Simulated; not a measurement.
Reactions of CH$_{8}$GeInN, SMILES `[CH3][In]([NH2])[GeH3]`.

Computed with an electronic-structure code on PBE0-D4/def2-TZVP structures; ΔE is electronic, products minus reactants. CCSD(T)/CBS adds triple-zeta CCSD(T) − MP2 to the extrapolated MP2 energy (def2 sets, frozen cores). This one scheme is used for every species. Functionals use def2-TZVPP. B3LYP here is the variant with VWN-RPA as its local correlation; programs differ in this. No spin–orbit coupling; open shells (•) take unrestricted orbitals. def2 core potentials past Kr. For Br, Ge, In, Te outer-core shells are correlated without core-valence functions, which leaves a few kJ/mol of doubt a bond. Scalar relativity is left out up to krypton. One conformer a species, not always the lowest.

```json
{"reaction": "`[CH3][In]([NH2])[GeH3]` + `OC(F)[SiH3]` → `F[CH]([SiH3])[GeH3]` + `[CH3][In]([NH2])[OH]`", "CCSD/CBS(def2) (kJ/mol)": "-12", "ωB97M-V (kJ/mol)": "-2", "ωB97X-V (kJ/mol)": "-4", "B3LYP-D4 (kJ/mol)": "-1", "CCSD(T)/CBS(def2) (kJ/mol)": "-14"}
{"reaction": "`[CH3][In]([NH2])[GeH3]` + HBr → `[CH3][In]([NH2])[Br]` + GeH₄", "CCSD/CBS(def2) (kJ/mol)": "-96", "ωB97M-V (kJ/mol)": "-95", "ωB97X-V (kJ/mol)": "-99", "B3LYP-D4 (kJ/mol)": "-93", "CCSD(T)/CBS(def2) (kJ/mol)": "-94"}
{"reaction": "`[CH3][In]([NH2])[GeH3]` + `CNCO` → `[CH3][In]([NH2])[OH]` + `CN[CH2][GeH3]`", "CCSD/CBS(def2) (kJ/mol)": "-20", "ωB97M-V (kJ/mol)": "-11", "ωB97X-V (kJ/mol)": "-13", "B3LYP-D4 (kJ/mol)": "-10", "CCSD(T)/CBS(def2) (kJ/mol)": "-22"}
{"reaction": "`[CH3][In]([NH2])[GeH3]` + H₂Te → `[CH3][In]([NH2])[TeH]` + GeH₄", "CCSD/CBS(def2) (kJ/mol)": "-78", "ωB97M-V (kJ/mol)": "-72", "ωB97X-V (kJ/mol)": "-74", "B3LYP-D4 (kJ/mol)": "-73", "CCSD(T)/CBS(def2) (kJ/mol)": "-79"}
{"reaction": "`[CH3][In]([NH2])[GeH3]` → `C[N]([GeH3])[InH2]`", "CCSD/CBS(def2) (kJ/mol)": "118", "ωB97M-V (kJ/mol)": "113", "ωB97X-V (kJ/mol)": "106", "B3LYP-D4 (kJ/mol)": "113", "CCSD(T)/CBS(def2) (kJ/mol)": "116"}
{"reaction": "`[CH3][In]([NH2])[GeH3]` + CH₃OH → `C[O][In]([CH3])[NH2]` + GeH₄", "CCSD/CBS(def2) (kJ/mol)": "26", "ωB97M-V (kJ/mol)": "27", "ωB97X-V (kJ/mol)": "22", "B3LYP-D4 (kJ/mol)": "26", "CCSD(T)/CBS(def2) (kJ/mol)": "24"}
{"reaction": "`[CH3][In]([NH2])[GeH3]` → `[GeH3]`• + `[CH3][In][NH2]`•", "CCSD/CBS(def2) (kJ/mol)": "278", "ωB97M-V (kJ/mol)": "269", "ωB97X-V (kJ/mol)": "280", "B3LYP-D4 (kJ/mol)": "251", "CCSD(T)/CBS(def2) (kJ/mol)": "284"}
{"reaction": "`[CH3][In]([NH2])[GeH3]` + H₂O → `[CH3][In]([NH2])[OH]` + GeH₄", "CCSD/CBS(def2) (kJ/mol)": "24", "ωB97M-V (kJ/mol)": "23", "ωB97X-V (kJ/mol)": "17", "B3LYP-D4 (kJ/mol)": "23", "CCSD(T)/CBS(def2) (kJ/mol)": "23"}
{"reaction": "`[CH3][In]([NH2])[GeH3]` + `O[SiH3]` → `[CH3][In]([NH2])[O][SiH3]` + GeH₄", "CCSD/CBS(def2) (kJ/mol)": "-6", "ωB97M-V (kJ/mol)": "-3", "ωB97X-V (kJ/mol)": "-9", "B3LYP-D4 (kJ/mol)": "-4", "CCSD(T)/CBS(def2) (kJ/mol)": "-8"}
{"reaction": "`[CH3][In]([NH2])[GeH3]` + `[Cl][Al]([Cl])[Br]` → `[Cl][Al]([Cl])[GeH3]` + `[CH3][In]([NH2])[Br]`", "CCSD/CBS(def2) (kJ/mol)": "27", "ωB97M-V (kJ/mol)": "27", "ωB97X-V (kJ/mol)": "22", "B3LYP-D4 (kJ/mol)": "23", "CCSD(T)/CBS(def2) (kJ/mol)": "27"}
```

Largest T1 diagnostic: 0.017, for `[CH3][In][NH2]`•.

Wall-clock times of runs on species here (2 to 13 atoms): PBE0-D4/def2-TZVPP single point (21 runs), 0.2 to 9 s each on 2 to 4 threads, plus one NVIDIA H100 GPU for 4 of the runs; B3LYP-D4/def2-TZVPP single point (21 runs), 0.25 to 29 s each on 2 to 4 threads, plus one NVIDIA H100 GPU for 4 of the runs; wB97X-V/def2-TZVPP single point (21 runs), 0.5 to 18 s each on 2 to 4 threads, plus one NVIDIA H100 GPU for 4 of the runs; wB97M-V/def2-TZVPP single point (21 runs), 0.55 to 23 s each on 2 to 4 threads, plus one NVIDIA H100 GPU for 4 of the runs; PBE0-D4/def2-TZVP relaxation (21 runs), 0.8 to 85 s each on 2 to 4 threads, plus one NVIDIA H100 GPU for 5 of the runs; PBE0-D4/def2-TZVP vibrational analysis (19 runs), 0.8 s to 2.6 min each on 2 to 4 threads, plus one NVIDIA H100 GPU for 5 of the runs. They ran on various AMD EPYC, Arm Neoverse and Intel Xeon processors (where recorded). Some hosts and some GPUs were shared with other jobs. The program was a development build.
